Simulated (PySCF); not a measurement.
Start geometry of `CN1CCCCc2ccccc21` from GFN2-xTB (Å):
```
atom  x, y, z in Å
C1     0.877    2.427    0.543
N2     0.090    1.255    0.248
C3    -1.005    1.455   -0.714
C4    -2.284    0.881   -0.233
C5    -2.311   -0.651   -0.198
C6    -1.282   -1.179    0.804
C7     0.149   -1.156    0.309
C8     0.843   -2.337    0.124
C9     2.164   -2.355   -0.205
C10    2.834   -1.165   -0.375
C11    2.156    0.032   -0.220
C12    0.816    0.062    0.105
H13    1.573    2.235    1.290
H14    0.160    3.208    0.948
H15    1.357    2.870   -0.339
H16   -1.109    2.547   -0.849
H17   -0.726    1.024   -1.680
H18   -3.113    1.226   -0.901
H19   -2.537    1.259    0.769
H20   -3.326   -0.986    0.113
H21   -2.115   -1.041   -1.193
H22   -1.330   -0.608    1.712
H23   -1.526   -2.204    1.036
H24    0.303   -3.275    0.282
H25    2.698   -3.312   -0.352
H26    3.876   -1.143   -0.644
H27    2.699    0.942   -0.360
```

Question: What comes out of this run: PySCF, PBE0-D3(BJ)/def2-SVP geometry optimisation, gas phase?

Answer: 
```
atom  x, y, z in Å
C1     0.6189    2.6657    0.5843
N2    -0.1524    1.4744    0.3359
C3    -1.2693    1.6656   -0.5842
C4    -2.5911    1.0650   -0.1311
C5    -2.5954   -0.4510   -0.0376
C6    -1.5403   -1.0015    0.9206
C7    -0.1189   -0.9607    0.4303
C8     0.5905   -2.1520    0.2622
C9     1.9425   -2.1669   -0.0753
C10    2.6088   -0.9577   -0.2442
C11    1.9200    0.2444   -0.1048
C12    0.5531    0.2656    0.2146
H13    1.3503    2.4809    1.3841
H14   -0.0520    3.4683    0.9257
H15    1.1700    3.0457   -0.3022
H16   -1.4081    2.7507   -0.7046
H17   -1.0089    1.2759   -1.5890
H18   -3.3737    1.3937   -0.8358
H19   -2.8486    1.4942    0.8527
H20   -3.5906   -0.7827    0.3016
H21   -2.4456   -0.8922   -1.0387
H22   -1.5974   -0.4295    1.8649
H23   -1.7854   -2.0451    1.1690
H24    0.0667   -3.0971    0.4330
H25    2.4714   -3.1157   -0.1887
H26    3.6716   -0.9429   -0.4987
H27    2.4527    1.1827   -0.2649
```

The energy falls by 0.289 eV over 6 energy and gradient evaluations, the largest force component goes from 0.0590 to 3.2e-04 Eh/bohr, and the atoms move by 0.053 Å rms after alignment. The bond that changes most is C1–H13 (N-methyl carbon to methyl hydrogen), which lengthens by 0.061 Å. Bonds longer at the end by more than 0.005 Å: 15 of 28; shorter: 7. Among the angles that change most is H13–C1–H15, from 111.0° to 107.9°. Rotational constants go from 1472, 895.2, 606.6 to 1446, 882.8, 593.7 MHz. The orientation of the end geometry is arbitrary; only internal coordinates are fixed.

The run used 243 basis functions and 41 SCF cycles in all.

Not checked by PBE0-D3(BJ)/def2-SVP frequencies. The numbers are those of one conformer.

Cost: the PBE0-D3(BJ)/def2-SVP geometry optimisation behind this (27 atoms in its input) took 1.9 min of wall time on 2 threads of AMD EPYC 7B13, with a peak memory of 1.4 GiB. The host was shared with other jobs, which can slow a run.
